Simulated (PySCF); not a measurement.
Delta-SCF ions had no search for a lower state. 

## [B10H10]2- (charge -2, multiplicity 1)

These are ωB97X-D3(BJ)/def2-SVPD // PBE0-D3(BJ)/def2-SVPD (PySCF) values and carry that method's errors.

| Quantity | Value |
|---|---|
| HOMO | -0.45 eV |
| vertical detachment energy (Delta-SCF) | 0.02 eV |
| total energy | -254.7512 Ha |
| cost | about 4 core-minutes (a rough figure) |

```xyz
20

B     -0.6508    -0.0820    -1.7487
B      0.6508     0.0820     1.7488
B     -1.1605    -0.8934    -0.3370
B      1.4791    -0.0437     0.2623
B      0.3170     1.3268     0.6306
B      0.5572    -1.0024    -0.9712
B     -1.0863     0.9358    -0.4504
B      0.6314     0.8268    -1.0845
B     -0.9501     0.1104     1.1592
B      0.2120    -1.2601     0.7909
H     -1.0737    -0.1352    -2.8849
H      1.0737     0.1353     2.8849
H     -2.0948    -1.6727    -0.3853
H      2.6955    -0.0942     0.2445
H      0.5045     2.4897     0.9388
H      1.1436    -1.8782    -1.5808
H     -1.9549     1.7760    -0.5990
H      1.2835     1.5705    -1.7946
H     -1.8843     0.1964     1.9353
H      0.3067    -2.3875     1.2410
```
Charge -2, spin multiplicity 1.
